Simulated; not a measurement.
`CC[SiH2][GaH2]` + `B1CN1` → `[GaH2][N]1BC1` + `CC[SiH3]` at 700 K and 1 bar (cleavage of the Ga–Si bond).

Gas-phase electronic energies from the program, PBE0-D4/def2-TZVP geometries. CBS: MP2 limit from def2 TZ/QZ plus the TZ coupled-cluster correction, frozen cores. This one scheme is used for every species. For Ga outer-core shells are correlated without core-valence functions, which leaves a few kJ/mol of doubt a bond. Scalar relativity is left out up to krypton. One conformer a species, not always the lowest.

```json
{"species": "`CC[SiH2][GaH2]`", "CCSD(T)/CBS energy (Eh)": "-2294.52539", "H − E (kJ/mol)": "341.5", "S (J/(mol·K))": "513.5"}
{"species": "`B1CN1`", "CCSD(T)/CBS energy (Eh)": "-119.91915", "H − E (kJ/mol)": "185.9", "S (J/(mol·K))": "321.1"}
{"species": "`[GaH2][N]1BC1`", "CCSD(T)/CBS energy (Eh)": "-2044.47092", "H − E (kJ/mol)": "218.1", "S (J/(mol·K))": "420.9"}
{"species": "`CC[SiH3]`", "CCSD(T)/CBS energy (Eh)": "-369.99568", "H − E (kJ/mol)": "302.8", "S (J/(mol·K))": "400.3"}
```

H − E and S are ideal-gas, rigid-rotor, harmonic terms from PBE0-D4/def2-TZVP, for one conformer and one mirror image of each species. 1 Eh = 2625.50 kJ/mol, R = 8.31446 J/(mol·K).

By hand: ΔE, ΔH, ΔS and ΔG.

ΔE = (-2044.47092) + (-369.99568) − (-2294.52539) − (-119.91915) = -0.02206 Eh = -57.9 kJ/mol. Δ(H − E) = 218.1 + 302.8 − 341.5 − 185.9 = -6.5, so ΔH = -64.4 kJ/mol. ΔS = 420.9 + 400.3 − 513.5 − 321.1 = -13.4 J/(mol·K). ΔG = -64.4 − 700 × (-13.4)/1000 = -55.0 kJ/mol.

By hand: the equilibrium constant, and the temperature at which ΔG would vanish if ΔH and ΔS stayed fixed.

log₁₀ K = −ΔG/(RT ln 10) = 4.1. ΔG = 0 at ΔH/ΔS = 4806 K, far beyond where these terms or the molecules hold.

The number of gas molecules stays the same, so ΔS is small and ΔH decides. A doubt of 5 kJ/mol in ΔE shifts log₁₀ K by 0.4 here. Other conformers and mirror images would add mixing entropy, several J/(mol·K) or more a flexible species. These are equilibria of isolated gas molecules and say nothing of rates. Largest T1 diagnostic: 0.014 (customary marks: 0.02 for closed shells, 0.045 for open ones).

Wall times of runs on species here (7 to 13 atoms): PBE0-D4/def2-TZVP relaxation (4 runs), 7 to 68 s each; PBE0-D4/def2-TZVP vibrational analysis (4 runs), 29 s to 3.1 min each. They ran on 2 to 4 threads of various Arm Neoverse and Intel Xeon processors (where recorded). Some hosts were shared, and the program was a development build.
